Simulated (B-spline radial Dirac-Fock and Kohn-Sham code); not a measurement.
**Pa⁷⁺: non-radiative channels of the M1 vacancy**

System: Pa⁷⁺, configuration [Xe] 4f14 5d10 6s2 6p4.

Method: one-electron (LDA, Dirac) transition rates at Dirac-Fock energies. Computed with a B-spline atomic structure program. Kinetic energies are configuration averages from the vacuum level; the two-hole energies are estimated from single-hole states.

```
transition  kinetic energy (eV)  width (meV)  share (%)
   M1-M3N3                31.98          890        4.7
   M1-M2O3                    –          386        2.1
   M1-M2O5                149.0          282        1.5
   M1-M4N1                216.4          528        2.8
   M1-M3N5                331.7          526        2.8
   M1-M5N1                383.7          722        3.8
   M1-M3N6                674.5         4170       22.2
   M1-M3N7                685.8         5060       26.9
   M1-M3O1                751.2          236        1.3
   M1-M5N3                767.8          238        1.3
   M1-M3O2                816.9          240        1.3
   M1-M4N5                900.6          226        1.2
   M1-M5N4               1026.6          260        1.4
   M1-M5N5               1069.1          351        1.9
   M1-M5N6               1411.6          239        1.3
   M1-M5N7               1423.7          361        1.9
```

A dash stands for an energy that rests on an unreliable hole state.

Coster-Kronig rates are the weakest part of this model and often come out 1.5 to 2.5 times too large. The listed channels hold 78 % of the non-radiative rate. Summed by principal shells, of 18.8 eV in all: MMN 78.0 %, MMO 11.6 %, MNN 6.5 %, MMP 1.8 %, MNO 1.7 %, MNP 0.2 %.
